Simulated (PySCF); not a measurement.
PySCF input (M06-L/def2-TZVPD):

```python
from pyscf import gto, scf, dft

mol = gto.M(
    atom='''
    Cl   -1.70065562   -0.32158786    0.05694345
    Si    0.00102501    0.63883195   -0.00618000
    Cl    1.69961322   -0.32808452   -0.05065858
    H     0.00337071    2.10078307   -0.02032277
    ''',
    basis='def2-tzvpd',
    charge=1,
    spin=0,
    verbose=4,
)

mf = dft.RKS(mol, xc='m06l').density_fit(auxbasis='def2-universal-jkfit')
mf.grids.level = 4
mf.conv_tol = 1e-9
mf.max_cycle = 100
mf.max_memory = 1500
mf.kernel()
if not mf.converged:
    mf = mf.newton()
    mf.kernel(mf.make_rdm1())
mf.analyze()
```

Output:

```
PySCF version 2.14.0

[INPUT] verbose = 4
[INPUT] num. atoms = 4
[INPUT] num. electrons = 48
[INPUT] charge = 1
[INPUT] spin (= nelec alpha-beta = 2S) = 0
[INPUT] symmetry False subgroup None
[INPUT] Mole.unit = angstrom
[INPUT] Symbol           X                Y                Z      unit          X                Y                Z       unit  Magmom
[INPUT]  1 Cl    -1.700655620000  -0.321587860000   0.056943450000 AA   -3.213773354002  -0.607712980385   0.107607525088 Bohr   0.0
[INPUT]  2 Si     0.001025010000   0.638831950000  -0.006180000000 AA    0.001936988175   1.207217425122  -0.011678507450 Bohr   0.0
[INPUT]  3 Cl     1.699613220000  -0.328084520000  -0.050658580000 AA    3.211803503490  -0.619989888509  -0.095730842059 Bohr   0.0
[INPUT]  4 H      0.003370710000   2.100783070000  -0.020322770000 AA    0.006369718745   3.969904649423  -0.038404469393 Bohr   0.0

nuclear repulsion = 184.935819699206
number of shells = 52
number of NR pGTOs = 224
number of NR cGTOs = 144
basis = def2-tzvpd
ecp = {}

******** <class 'pyscf.df.df_jk.DFRKS'> ********
method = DFRKS
initial guess = minao
damping factor = 0
level_shift factor = 0
DIIS = <class 'pyscf.scf.diis.CDIIS'>
diis_start_cycle = 1
diis_space = 8
diis_damp = 0
SCF conv_tol = 1e-09
SCF conv_tol_grad = None
SCF max_cycles = 100
direct_scf = False
XC library pyscf.dft.libxc version 7.1.2
    S. Lehtola, C. Steigemann, M. J. T. Oliveira, and M. A. L. Marques,  SoftwareX 7, 1–5 (2018)
XC functionals = m06l
    Y. Zhao and D. G. Truhlar,  J. Chem. Phys. 125, 194101 (2006)
    Y. Zhao and D. G. Truhlar,  J. Chem. Phys. 125, 194101 (2006)
    Y. Zhao and D. G. Truhlar,  Theor. Chem. Acc. 120, 215 (2008)
radial grids:
    Treutler-Ahlrichs [JCP 102, 346 (1995); DOI:10.1063/1.469408] (M4) radial grids

becke partition: Becke, JCP 88, 2547 (1988); DOI:10.1063/1.454033
pruning grids: <function nwchem_prune>
grids dens level: 4
symmetrized grids: False
atomic radii adjust function: <function treutler_atomic_radii_adjust>
small_rho_cutoff = 0
Set gradient conv threshold to 3.16228e-05
Initial guess from minao.
tot grids = 102008
init E= -1210.88539911235
  HOMO = -0.367442204198163  LUMO = -0.126991508154461  gap/eV = 6.54300
cycle= 1 E= -1210.24161946932  delta_E= 0.644  |g|= 0.372  |ddm|= 1.89
  HOMO = -0.537548657046675  LUMO = -0.394488739466325  gap/eV = 3.89286
cycle= 2 E= -1210.15097443452  delta_E= 0.0906  |g|= 0.689  |ddm|= 1.11
  HOMO = -0.552964504720522  LUMO = -0.355138564021583  gap/eV = 5.38312
cycle= 3 E= -1210.28453057447  delta_E= -0.134  |g|= 0.0716  |ddm|= 0.592
[...]
cycle= 9 E= -1210.28552389919  delta_E= -8.21e-10  |g|= 1.67e-05  |ddm|= 0.000136
  HOMO = -0.54347195010266  LUMO = -0.347050021201024  gap/eV = 5.34491
Extra cycle  E= -1210.28552389919  delta_E= 8.19e-12  |g|= 1.67e-05  |ddm|= 4.06e-05
converged SCF energy = -1210.28552389919
**** SCF Summaries ****
Total Energy =                       -1210.285523899186046
Nuclear Repulsion Energy =             184.935819699206036
One-electron Energy =                -2029.209534559464828
Two-electron Energy =                  633.988190961072519
Two-electron Coulomb Energy =          711.611185818130366
DFT Exchange-Correlation Energy =      -77.622994857057847
HOMO-LUMO gap [eV] =                     5.344912930135406
**** MO energy ****
MO #1   energy= -101.435968674108  occ= 2
MO #2   energy= -101.435964412244  occ= 2
MO #3   energy= -66.1746743547613  occ= 2
MO #4   energy= -9.66548878329017  occ= 2
MO #5   energy= -9.66548741122459  occ= 2
MO #6   energy= -7.37183176219013  occ= 2
MO #7   energy= -7.37183002987487  occ= 2
MO #8   energy= -7.36653103579792  occ= 2
MO #9   energy= -7.36653048504677  occ= 2
MO #10  energy= -7.36447935828603  occ= 2
MO #11  energy= -7.36447820647648  occ= 2
MO #12  energy= -5.584098716562    occ= 2
MO #13  energy= -3.89959151480453  occ= 2
MO #14  energy= -3.89166132407967  occ= 2
MO #15  energy= -3.88913927796151  occ= 2
MO #16  energy= -1.0694220802689   occ= 2
MO #17  energy= -1.04535330230414  occ= 2
MO #18  energy= -0.745297024977674 occ= 2
MO #19  energy= -0.63739272723548  occ= 2
MO #20  energy= -0.629275342169384 occ= 2
MO #21  energy= -0.584940117071714 occ= 2
MO #22  energy= -0.556266025994168 occ= 2
MO #23  energy= -0.552672746637123 occ= 2
MO #24  energy= -0.54347195010266  occ= 2
MO #25  energy= -0.347050021201024 occ= 0
MO #26  energy= -0.288563485092403 occ= 0
MO #27  energy= -0.203127821680376 occ= 0
MO #28  energy= -0.170878104995814 occ= 0
MO #29  energy= -0.145409171135427 occ= 0
MO #30  energy= -0.122822970566344 occ= 0
MO #31  energy= -0.0991153352475535 occ= 0
MO #32  energy= -0.0939706496720419 occ= 0
MO #33  energy= -0.091172435819525 occ= 0
MO #34  energy= -0.0839744672235863 occ= 0
MO #35  energy= -0.0838781521649573 occ= 0
MO #36  energy= -0.077667384671855 occ= 0
MO #37  energy= -0.0627906388678429 occ= 0
MO #38  energy= -0.0494753686614397 occ= 0
MO #39  energy= -0.0393063844016963 occ= 0
MO #40  energy= -0.0345908025280754 occ= 0
MO #41  energy= -0.000943249848727126 occ= 0
MO #42  energy= 0.0112612362307493 occ= 0
MO #43  energy= 0.0180237538655975 occ= 0
MO #44  energy= 0.0268145775295734 occ= 0
MO #45  energy= 0.0268871223575502 occ= 0
MO #46  energy= 0.0420968064673964 occ= 0
MO #47  energy= 0.0551188337115181 occ= 0
MO #48  energy= 0.0702810298654258 occ= 0
MO #49  energy= 0.077643668818176  occ= 0
MO #50  energy= 0.0805763164568708 occ= 0
MO #51  energy= 0.0811504600581356 occ= 0
MO #52  energy= 0.088587102155382  occ= 0
MO #53  energy= 0.103044068266523  occ= 0
MO #54  energy= 0.132922374230636  occ= 0
MO #55  energy= 0.133675887909444  occ= 0
MO #56  energy= 0.16393811800371   occ= 0
MO #57  energy= 0.199296751632784  occ= 0
MO #58  energy= 0.199341409018034  occ= 0
MO #59  energy= 0.21063918245206   occ= 0
MO #60  energy= 0.223236024216593  occ= 0
MO #61  energy= 0.233987367420683  occ= 0
MO #62  energy= 0.242048206989991  occ= 0
MO #63  energy= 0.283341382314183  occ= 0
MO #64  energy= 0.284285084962931  occ= 0
MO #65  energy= 0.361809522998036  occ= 0
MO #66  energy= 0.369120364644076  occ= 0
MO #67  energy= 0.374647694866379  occ= 0
MO #68  energy= 0.379407155195363  occ= 0
MO #69  energy= 0.382878449227306  occ= 0
MO #70  energy= 0.387550646905707  occ= 0
MO #71  energy= 0.396382139579689  occ= 0
MO #72  energy= 0.39671776773182   occ= 0
MO #73  energy= 0.421077867959746  occ= 0
MO #74  energy= 0.425516602018091  occ= 0
MO #75  energy= 0.433956014142928  occ= 0
MO #76  energy= 0.438328080057283  occ= 0
MO #77  energy= 0.447278449234148  occ= 0
MO #78  energy= 0.536459655351869  occ= 0
MO #79  energy= 0.544450789127447  occ= 0
MO #80  energy= 0.57410788516637   occ= 0
MO #81  energy= 0.635377610491801  occ= 0
MO #82  energy= 0.761380416049221  occ= 0
MO #83  energy= 0.795280055925549  occ= 0
MO #84  energy= 0.821147787645373  occ= 0
MO #85  energy= 0.869420577898711  occ= 0
MO #86  energy= 0.878609859020141  occ= 0
MO #87  energy= 0.892434085263525  occ= 0
MO #88  energy= 0.932701831037388  occ= 0
MO #89  energy= 0.945144651556648  occ= 0
MO #90  energy= 0.978839216168854  occ= 0
MO #91  energy= 1.00608637970027   occ= 0
MO #92  energy= 1.06175031941797   occ= 0
MO #93  energy= 1.07253366840378   occ= 0
MO #94  energy= 1.08961581655241   occ= 0
MO #95  energy= 1.12258960656538   occ= 0
MO #96  energy= 1.1886717746763    occ= 0
MO #97  energy= 1.38060931391708   occ= 0
MO #98  energy= 1.61141707570019   occ= 0
MO #99  energy= 1.66946025529601   occ= 0
MO #100 energy= 1.69335849444558   occ= 0
MO #101 energy= 1.73059411732273   occ= 0
MO #102 energy= 1.73122713770458   occ= 0
MO #103 energy= 1.74644520916001   occ= 0
MO #104 energy= 1.75699638084904   occ= 0
MO #105 energy= 1.76116845809685   occ= 0
MO #106 energy= 1.77181051403531   occ= 0
MO #107 energy= 1.7811796190041    occ= 0
```
